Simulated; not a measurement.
At4+, 81 electrons, occupied as [Hg] 6p1. Method: Dirac Kohn-Sham, PBE, spin-unpolarised, spherical densities, point nucleus; open shells are shared between the two j in proportion to 2j + 1; computed with a radial shooting solver on a logarithmic mesh with Libxc functionals.

X-ray form factor f0, the Fourier transform of the density (f0(0) = 81):

| sin(theta)/lambda (1/angstrom) | f0 (electrons) |
|---|---|
| 0.05 | 80.273 |
| 0.1 | 78.227 |
| 0.15 | 75.202 |
| 0.2 | 71.607 |
| 0.25 | 67.796 |
| 0.3 | 64.014 |
| 0.4 | 57.016 |
| 0.5 | 51.001 |
| 0.6 | 45.928 |
| 0.8 | 37.969 |
| 1 | 31.872 |
| 1.25 | 25.829 |
| 1.5 | 21.273 |
| 2 | 15.939 |

Cost: the run behind this needed 0.25 s (wall time) on one thread (processor not recorded).
